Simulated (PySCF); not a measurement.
A species of formula C4H7N2P has this rotational fingerprint, computed with wB97X-D/def2-SVPD in PySCF (dipole) on a GFN2-xTB geometry, gas phase:

* Rotational constants: A = 4265, B = 1774, C = 1384 MHz
* Dipole components: |μa| = 2.71 D, |μb| = 1.14 D, |μc| = 0.48 D
* Inertial defect: -38.39 u·Å²
* κ: -0.73

Task: Which candidate fits, each taken in the one conformer that was computed?
A. `[CH3:1][CH2:2][c:3]1[nH:4][n:5][cH:6][p:7]1` with C1–C2–C3–N4 -83°
B. `p1cnn(C)c1C`

Result: A. It is CCc1[nH]ncp1, an asymmetric top, point group C1. The candidates at the same level (rigid rotor, commonest isotopes):

```json
{"SMILES": "CCc1[nH]ncp1", "A (MHz)": "4265", "B (MHz)": "1774", "C (MHz)": "1384", "μa (D)": "2.71", "μb (D)": "1.14", "μc (D)": "0.48", "Δ (u·Å²)": "-38.39", "point group": "C1", "rotor": "asymmetric top"}
{"SMILES": "Cc1pcnn1C", "A (MHz)": "3418", "B (MHz)": "2464", "C (MHz)": "1458", "μa (D)": "3.02", "μb (D)": "1.21", "μc (D)": "0.00", "Δ (u·Å²)": "-6.33", "point group": "Cs", "rotor": "asymmetric top"}
```

`Cc1pcnn1C` has B 39 % too high. No structure here is proved a minimum.

Cost: of two timed runs behind this (TDDFT wB97X-D/def2-SVPD; inputs of 14 atoms), the shorter needed 41 s of wall time and the longer 1.8 min, on one thread (processor not recorded).
